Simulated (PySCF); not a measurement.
Symmetry of computed structures. Level of theory: PBE0/def2-SVPD in PySCF (dipole) on a GFN2-xTB geometry, gas phase. The symmetry is that of the one conformer found, every atom within 0.08 Å of its image; none is proved a minimum here.

**Question.** What symmetry has `N#CC#CC(F)(F)Cl`?

**Answer.** Cs; near-prolate asymmetric top; symmetry number 1; 2 operations, which sort the 8 atoms into 7 sets; dipole 1.55 D, in the ab plane, which is the mirror; A, B, C = 3483, 812.5, 744.0 MHz.

**Question.** What symmetry has `[F:1][C:2]1=[C:3]([C:4]([F:5])([F:6])[F:7])[CH2:8][O:9][CH2:10]1`?

**Answer.** Cs; asymmetric top; symmetry number 1; 2 operations, which sort the 14 atoms into 11 sets; dipole 1.90 D, in the ab plane, which is the mirror; heavy atoms equivalent by symmetry: F5/F6.

**Question.** What symmetry has `[CH2:1]=[C:2]([F:3])[NH:4][C:5](=[O:6])[CH2:7][CH3:8]` with C1–C2–N4–C5 0°, C2–N4–C5–O6 0°, N4–C5–C7–C8 180°?

**Answer.** Cs; near-prolate asymmetric top; symmetry number 1; 2 operations, which sort the 16 atoms into 14 sets; dipole 2.99 D, in the ab plane, which is the mirror; A, B, C = 5254, 1066, 896.2 MHz; heavy atoms equivalent by symmetry: none.

**Question.** `[CH:1]#[C:2][CH2:3][CH2:4][C:5]1=[CH:6][C:7]1=[CH2:8]` with C2–C3–C4–C5 -179°, C3–C4–C5–C6 -1°: symmetry, top, dipole?

**Answer.** Cs; near-prolate asymmetric top; symmetry number 1; 2 operations, which sort the 16 atoms into 14 sets; dipole 1.91 D, in the ab plane, which is the mirror; A, B, C = 9114, 806.9, 748.1 MHz.

Cost: 4 timed runs behind this (TDDFT PBE0/def2-SVPD; inputs of 8 to 16 atoms) took 11 to 90 s of wall time each, on one thread of various AMD EPYC and Arm Neoverse processors. The hosts were shared with other jobs.
